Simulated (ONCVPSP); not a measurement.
## Logarithmic derivatives: chromium (Cr), ONCV

- Element: chromium (Cr)
- Generator: ONCVPSP 4.0.1
- Type: optimised norm-conserving Vanderbilt (ONCV)
- Functional: PW91
- Relativity: scalar-relativistic
- Frozen core: [Ne]
- Valence charge: 14
- Reference configuration: 3s2 3p6 3d5 4s0.75 4p0.25
- Partial waves: 3s+4s: rc 1.45 bohr, ncon 3, nbas 7, qcut 10.6 1/bohr, 2 projectors; 3p+4p: rc 1.60 bohr, ncon 5, nbas 10, qcut 8.2 1/bohr, 2 projectors; 3d: rc 1.20 bohr, ncon 4, nbas 8, qcut 10.3 1/bohr, 2 projectors, debl 0.8 Ha
- Local potential: polynomial inside 0.80 bohr (lpopt 1, dvloc0 -1 Ha)
- Core correction: none

The phase is arctan(r·R′/R) of the radial function R(r), unwrapped; energies in Ha, scanned from -4 to 5 Ha. A pole is an energy at which the radial function vanishes at the test radius. The pseudo phase is shifted by a multiple of π to meet the all-electron one at the reference energy, and phase errors are pseudo minus all-electron; the curves can meet again beyond the range given. Levels narrower than the energy grid can be missing from the lists of poles.

```csv
channel,radius (bohr),reference energy (Ha),"poles, all-electron","poles, pseudo",unbroken range about the reference energy with phases within 0.05 rad,phase error 1 Ha above the reference energy (rad)
s,1.47,-0.16,-2.15,-2.15,the whole range,-0.000
p,1.62,-0.05,-1.27,-1.27,the whole range,+0.000
d,1.22,-0.12,1.69,1.69,the whole range,-0.000
```

Phases in the d channel:

```json
{"E (Ha)": "-3.98", "all-electron": "1.131", "pseudo": "1.131"}
{"E (Ha)": "-3.74", "all-electron": "1.108", "pseudo": "1.108"}
{"E (Ha)": "-3.50", "all-electron": "1.081", "pseudo": "1.081"}
{"E (Ha)": "-3.26", "all-electron": "1.050", "pseudo": "1.050"}
{"E (Ha)": "-3.02", "all-electron": "1.012", "pseudo": "1.012"}
{"E (Ha)": "-2.78", "all-electron": "0.968", "pseudo": "0.968"}
{"E (Ha)": "-2.54", "all-electron": "0.913", "pseudo": "0.913"}
{"E (Ha)": "-2.30", "all-electron": "0.844", "pseudo": "0.844"}
{"E (Ha)": "-2.06", "all-electron": "0.757", "pseudo": "0.756"}
{"E (Ha)": "-1.82", "all-electron": "0.642", "pseudo": "0.642"}
{"E (Ha)": "-1.58", "all-electron": "0.491", "pseudo": "0.491"}
{"E (Ha)": "-1.34", "all-electron": "0.291", "pseudo": "0.291"}
{"E (Ha)": "-1.10", "all-electron": "0.037", "pseudo": "0.037"}
{"E (Ha)": "-0.86", "all-electron": "-0.254", "pseudo": "-0.254"}
{"E (Ha)": "-0.62", "all-electron": "-0.541", "pseudo": "-0.541"}
{"E (Ha)": "-0.38", "all-electron": "-0.786", "pseudo": "-0.786"}
{"E (Ha)": "-0.14", "all-electron": "-0.978", "pseudo": "-0.978"}
{"E (Ha)": "0.10", "all-electron": "-1.124", "pseudo": "-1.124"}
{"E (Ha)": "0.34", "all-electron": "-1.236", "pseudo": "-1.236"}
{"E (Ha)": "0.58", "all-electron": "-1.323", "pseudo": "-1.323"}
{"E (Ha)": "0.82", "all-electron": "-1.394", "pseudo": "-1.394"}
{"E (Ha)": "1.06", "all-electron": "-1.452", "pseudo": "-1.452"}
{"E (Ha)": "1.30", "all-electron": "-1.502", "pseudo": "-1.502"}
{"E (Ha)": "1.54", "all-electron": "-1.546", "pseudo": "-1.546"}
{"E (Ha)": "1.78", "all-electron": "-1.585", "pseudo": "-1.585"}
{"E (Ha)": "2.02", "all-electron": "-1.622", "pseudo": "-1.622"}
{"E (Ha)": "2.26", "all-electron": "-1.657", "pseudo": "-1.657"}
{"E (Ha)": "2.50", "all-electron": "-1.691", "pseudo": "-1.691"}
{"E (Ha)": "2.74", "all-electron": "-1.726", "pseudo": "-1.726"}
{"E (Ha)": "2.98", "all-electron": "-1.761", "pseudo": "-1.761"}
{"E (Ha)": "3.22", "all-electron": "-1.798", "pseudo": "-1.798"}
{"E (Ha)": "3.46", "all-electron": "-1.839", "pseudo": "-1.839"}
{"E (Ha)": "3.70", "all-electron": "-1.884", "pseudo": "-1.884"}
{"E (Ha)": "3.94", "all-electron": "-1.935", "pseudo": "-1.935"}
{"E (Ha)": "4.18", "all-electron": "-1.995", "pseudo": "-1.995"}
{"E (Ha)": "4.42", "all-electron": "-2.067", "pseudo": "-2.066"}
{"E (Ha)": "4.66", "all-electron": "-2.156", "pseudo": "-2.155"}
{"E (Ha)": "4.90", "all-electron": "-2.268", "pseudo": "-2.267"}
```

Timing: the ONCVPSP run behind this took 5.6 s (wall time) on one thread (processor not recorded).
